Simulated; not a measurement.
Co(C5H4Br)(CO)2 (C₇H₄BrCoO₂). Charge 0, multiplicity 1. Geometry r2SCAN-D4/def2-SVP, basis def2-TZVP.

```csv
atom,x (Å),y (Å),z (Å)
Co1,-0.121,0.646,0.283
C2,1.176,-0.921,-0.050
Br3,2.969,-1.081,0.489
C4,0.052,-1.415,0.691
C5,-1.089,-1.143,-0.103
C6,-0.660,-0.527,-1.344
C7,0.749,-0.405,-1.323
H8,0.088,-1.886,1.671
H9,-2.122,-1.360,0.168
H10,-1.318,-0.206,-2.152
H11,1.397,0.005,-2.096
C12,0.964,1.697,1.119
O13,1.698,2.390,1.677
C14,-1.448,1.737,0.434
O15,-2.336,2.468,0.536
```

```csv
run,HOMO (eV),LUMO (eV)
A,-5.96,-1.66
B,-6.35,-1.27
C,-5.42,-2.57
D,-5.27,-2.71
E,-6.13,-1.59
F,-5.53,-2.99
```

B3LYP takes the VWN-RPA correlation. HSE06 is defined as in plane-wave codes, on full-range PBE exchange.

Question: The runs used B3LYP, HSE06, LDA (SPW92), PBE, PBE0, r2SCAN. Estimate which is which.

Answer: A HSE06 (range-separated); B PBE0 (25 % exact exchange); C r2SCAN (0 % exact exchange); D PBE (0 % exact exchange); E B3LYP (20 % exact exchange); F LDA (SPW92) (0 % exact exchange). Exact exchange lowers occupied and raises empty levels; among semilocal functionals meta-GGAs tend to open the gap a little, and such runs are hard to tell apart. The gap grows from 2.54 eV (LDA (SPW92)) to 5.08 eV (PBE0). The restricted singlet is unstable towards broken spin symmetry in Hartree–Fock (as tested in another run); at HSE06-D4/def2-TZVP, PBE0-D4/def2-TZVP, r2SCAN-D4/def2-TZVP, B3LYP-D4/def2-TZVP and others this wasn't settled.

Time and hardware: 6 timed runs behind this (inputs of 15 atoms) took 3.3 to 8.5 s of wall time each (median 5.3 s), on one NVIDIA H100 GPU, with 2 threads of AMD EPYC 7R13. For example: PBE0-D4/def2-TZVP single point, 3.3 s; r2SCAN-D4/def2-TZVP single point, 4.2 s; B3LYP-D4/def2-TZVP single point, 8.5 s. Each time covers all that its run computed. The hosts and some GPUs were shared, and the program was a development build.
